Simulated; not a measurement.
Calculated with an electronic-structure code (gas phase, PBE0-D4/def2-TZVP geometries, no zero-point term in ΔE). CCSD(T)/CBS adds triple-zeta CCSD(T) − MP2 to the extrapolated MP2 energy (def2 sets, frozen cores). Functionals use def2-TZVPP. B3LYP here is the variant with VWN-RPA as its local correlation; programs differ in this. Each species was taken in one conformer, which may not be the lowest.

Consider the cleavage of the Si–Si bond: `C[SiH2][SiH](O)O` + `NCF` → `C[SiH2]NCF` + `O[SiH2]O`.

```json
{"level": "r2SCAN", "ΔE (kJ/mol)": "-55.9"}
{"level": "B3LYP", "ΔE (kJ/mol)": "-58.1"}
{"level": "MP2/def2-TZVPP", "ΔE (kJ/mol)": "-70.9"}
{"level": "HF/def2-QZVPP", "ΔE (kJ/mol)": "-75.6"}
```

**Question.** What does CCSD(T)/CBS give? (Estimate.)

**Answer.** Computed: -62.0 kJ/mol. The listed levels differ from it by 6.1, 3.9, -8.9, -13.6 kJ/mol.

Largest T1 diagnostic among the species: 0.012.

From PBE to PBE0 (25 % exact exchange), in def2-TZVPP and without D4, ΔE moves by −6.5 kJ/mol. In def2-TZVPP, CCSD(T) changes the Hartree–Fock value by +11.3 kJ/mol (the triples alone add +1.6 kJ/mol) and MP2 changes it by +3.4 kJ/mol.

CCSD(T)/CBS has its own doubt, a few kJ/mol and more with outer-core shells, so smaller differences from it don't rank the levels.

Wall times of runs on species here (7 to 13 atoms): PBE0-D4/def2-TZVPP single point (4 runs), 0.9 to 3.6 s each on 2 to 4 threads, plus one NVIDIA H100 GPU for one of the runs; PBE0-D4/def2-TZVP vibrational analysis (2 runs), 27 to 32 s each on 2 to 4 threads. They ran on various AMD EPYC and Arm Neoverse processors. The hosts and some GPUs were shared, so the times are rough. The program was a development build.
